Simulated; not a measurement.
All-electron atom: Ds in [Hg] 5f14 6p5 6d9 7s1 7p1 (a chosen configuration; the ground configuration is not known). Method: scalar-relativistic Kohn-Sham, exchange-only PBE, spin-polarised, spherical densities, finite nucleus; open shells are filled with parallel spins first (spin-orbit coupling, left out, can overturn this in heavy ions); Fermi nuclear charge, rms radius 6.05 fm (estimated from 0.836 A^(1/3) + 0.57 fm); computed with a radial shooting solver on a logarithmic mesh with Libxc functionals.

Local quantities along the radius. ELF = 1/(1 + alpha^2) is the electron localisation function; alpha = (tau - tau_W)/tau_unif compares the Pauli kinetic energy density with that of the uniform gas (summed over spins); 4 pi r^2 rho is in e/bohr. tau is taken from the large components.

r (bohr)     ELF    alpha  4 pi r^2 rho
0.0007524  1.000  0.01461         45.47
0.001045   1.000  0.01882         63.59
0.001462   0.999  0.02567         86.97
0.002029   0.999  0.03712         113.5
0.002817   0.997  0.05843         140.6
0.003941   0.989   0.1041         163.0
0.005471   0.958   0.2090         172.1
0.007595   0.818   0.4721         164.5
0.01063    0.478    1.046         148.2
0.01475    0.336    1.405         148.3
0.02048    0.539   0.9246         182.9
0.02866    0.748   0.5810         225.5
0.03979    0.643   0.7445         215.2
0.05523    0.353    1.353         181.5
0.07729    0.566   0.8762         212.0
0.1073     0.667   0.7063         216.0
0.1489     0.340    1.392         156.0
0.2084     0.631   0.7643         175.0
0.2893     0.599   0.8187         129.1
0.4016     0.314    1.480         70.11
0.562      0.653   0.7288         69.90
0.7802     0.482    1.037         41.62
1.083      0.462    1.080         21.81
1.516      0.502   0.9964         11.39
2.104      0.416    1.184         5.052
2.921      0.309    1.495         1.795
4.087      0.188    2.080        0.5075
5.673      0.159    2.296        0.1469
7.876      0.096    3.072       0.03626
11.02      0.012    8.929      0.004453
15.3       0.000    59.41     0.0001844

On this mesh the ELF has minima near r = 0.015, 0.055, 0.15, 0.40, 0.92 bohr, which separate the shells, and maxima near 0.029 (0.75), 0.091 (0.68), 0.24 (0.71), 0.56 (0.65), 1.3 (0.51).

Timing: the calculation behind this took 0.34 s of wall time on one thread (processor not recorded).
